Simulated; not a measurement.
A set of 12 reactions (redistribution), with CCSD(T)/CBS values in kJ/mol:

```csv
reaction,ΔE
`O[SiH2][GeH2][OH]` + `[SeH][SiH2][SeH]` → `O[SiH2][SiH2][SeH]` + `[OH][GeH2][SeH]`,1.9
`N[SiH]1BO1` + `C[O][In]([CH3])[F]` → `CB1O[SiH]1N` + `[CH3][In]([OH])[F]`,-111.9
`CO[Si]1(F)CO1` + `[OH][Ge]([F])([Cl])[Cl]` → `F[Si]1(Cl)CO1` + `C[O][Ge]([OH])([F])[Cl]`,35.4
`[AlH2][O][SiH3]` + `[SH][SbH2]` → `[AlH2][O][SiH2]S` + `[SbH3]`,-24.8
`[SH][Mg][SH]` + `C[O][GeH]([NH2])[Cl]` → `[NH2][Mg][SH]` + `C[O][GeH]([SH])[Cl]`,38.1
`[BH2][GeH2][Br]` + `[CH3][GaH][CH2]F` → `[BH2][GaH][CH3]` + `F[CH2][GeH2][Br]`,7.4
`C=C[SiH](O)[SiH](O)O` + `OC[SiH](F)F` → `O[SiH](O)C[SiH](F)F` + `C=C[SiH](O)O`,-280.1
`[F][Zn][O][SiH3]` + `C[Si](C)(C)[Al]([F])[F]` → `[F][Al]([F])[Zn][O][SiH3]` + `C[Si](C)(C)F`,-145.4
`[SiH3][SnH2][SiH3]` + `B[SiH](C)[SiH3]` → `[BH2][SnH2][SiH3]` + `C[SiH]([SiH3])[SiH3]`,16.7
`O[SiH](F)[TeH]` + `O[SiH2][NH][GeH2][OH]` → `O[SiH2]N[SiH](O)F` + `[OH][GeH2][TeH]`,-64.0
`C[O][GeH]([CH3])[SeH]` + `C#CC[SiH3]` → `C#CC[SeH]` + `C[O][GeH]([CH3])[SiH3]`,109.0
`[CH3][AlH][S]C` + `[Cl][In]([Cl])[I]` → `[CH3][AlH][I]` + `C[S][In]([Cl])[Cl]`,4.4
```

Isolated molecules relaxed with PBE0-D4/def2-TZVP; ΔE leaves out vibrations. CCSD(T)/CBS adds triple-zeta CCSD(T) − MP2 to the extrapolated MP2 energy (def2 sets, frozen cores). Functionals use def2-TZVPP. B3LYP here is the variant with VWN-RPA as its local correlation; programs differ in this. Elements past krypton have def2 core potentials. For Br, Ga, Ge, I, In, Mg, Sb, Se, Sn, Te outer-core shells are correlated without core-valence functions, which leaves a few kJ/mol of doubt a bond. Scalar relativity is left out up to krypton. Each species was taken in one conformer, which may not be the lowest.

Give the mean, mean absolute and largest difference (level minus CCSD(T)/CBS, kJ/mol) for: PBE-D4, r2SCAN-D4, PBE0-D4, B3LYP-D4, ωB97X-V, ωB97M-V, PBE, PBE0, HF/def2-TZVPP, MP2/def2-TZVPP, CCSD(T)/def2-TZVPP, HF/def2-QZVPP, SCS-MP2/def2-QZVPP, CCSD/CBS(def2). (Best estimate.)

The program gave:
| level | mean | mean absolute | largest |
| --- | --- | --- | --- |
| PBE-D4 | 0.9 | 6.6 | 32.6 |
| r2SCAN-D4 | -1.5 | 2.8 | -6.8 |
| PBE0-D4 | 0.4 | 3.7 | 18.9 |
| B3LYP-D4 | 0.5 | 4.4 | 14.2 |
| ωB97X-V | 0.9 | 2.6 | 11.5 |
| ωB97M-V | -1.5 | 3.0 | -14.8 |
| PBE | 1.0 | 5.9 | 33.6 |
| PBE0 | 0.4 | 4.1 | 19.6 |
| HF/def2-TZVPP | 1.5 | 8.1 | -18.7 |
| MP2/def2-TZVPP | -2.4 | 3.5 | -12.5 |
| CCSD(T)/def2-TZVPP | -1.3 | 2.2 | -6.3 |
| HF/def2-QZVPP | 1.9 | 8.2 | 18.1 |
| SCS-MP2/def2-QZVPP | -0.1 | 1.7 | -6.0 |
| CCSD/CBS(def2) | 0.2 | 1.4 | -2.7 |

The largest T1 diagnostic in the set is 0.017, for `[F][Zn][O][SiH3]` (customary mark 0.02).

CCSD(T)/CBS is a level of theory with its own doubt, and the functionals carry their triple-zeta basis error, so these figures describe this set and don't rank the functionals.

Wall times of runs on species here (4 to 16 atoms): PBE-D4/def2-TZVPP single point (48 runs), 0.4 to 15 s each on 2 to 4 threads, plus one NVIDIA H100 GPU for 7 of the runs; wB97X-V/def2-TZVPP single point (48 runs), 1.1 to 27 s each on 2 to 4 threads, plus one NVIDIA H100 GPU for 7 of the runs; MP2/def2-QZVPP single point (43 runs), 3.7 to 35 s each on 2 to 4 threads, plus one NVIDIA H100 GPU for 10 of the runs; PBE0-D4/def2-TZVP vibrational analysis (35 runs), 3.5 s to 4.6 min each on 2 to 4 threads, plus one NVIDIA H100 GPU for 3 of the runs. They ran on various AMD EPYC, Arm Neoverse and Intel Xeon processors (where recorded). Some hosts and some GPUs were shared, so the times are rough. The program was a development build.
